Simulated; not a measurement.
Species: neutral manganese. Configuration: [Ar] 3d5 4s2. All-electron calculation, scalar-relativistic Kohn-Sham, BLYP, spin-polarised, spherical densities, finite nucleus; open shells are filled with parallel spins first; Fermi nuclear charge, rms radius 3.7057 fm. Program: a radial shooting solver on a logarithmic mesh with Libxc functionals.

Normalised radial functions P(r) = r R(r), r in bohr:

```
   r/bohr * 3s down, o 4s down, + 3d down (the largest magnitude, 1.19, reaches the edge; | marks zero, & curves that meet)
 0.004718                             +o *
 0.006293                             +o  *
 0.008326                             +o  *
   0.0111                             +o   *
  0.01481                             + o   *
   0.0196                             + o    *
  0.02614                             + o     *
  0.03486                             + o     *
  0.04613                             + o    *
  0.06152                             +o  *
   0.0814                             &+
   0.1086                       *   o | +
   0.1448                 *        o  |  +
   0.1916              *           o  |    +
   0.2555                  *        o |       +
   0.3408                             &           +
    0.451                             |   o         *+
   0.6015                             |     o           +      *
   0.8022                             |    o             +       *
    1.061                             o                 +  *
    1.416                       o     |          *   +
    1.888                  o          |   *      +
    2.498               o             |*      +
    3.332                 o           *    +
    4.444                    o        *  +
     5.88                        o    *+
    7.843                           o &
    10.46                             &
    13.84                             &
```

3s down: eigenvalue -81.971 eV, 2 radial nodes at r = 0.0795, 0.343 bohr, <r> = 0.855 bohr, 90 % of the charge inside 1.28 bohr. 4s down: eigenvalue -4.489 eV, 3 radial nodes at r = 0.0792, 0.334, 1.06 bohr, <r> = 3.25 bohr, 90 % of the charge inside 4.99 bohr. 3d down (empty): eigenvalue -3.820 eV, 0 radial nodes, <r> = 1.37 bohr, 90 % of the charge inside 2.52 bohr.

Timing: the calculation behind this took 0.28 s (wall time) on one thread (processor not recorded).
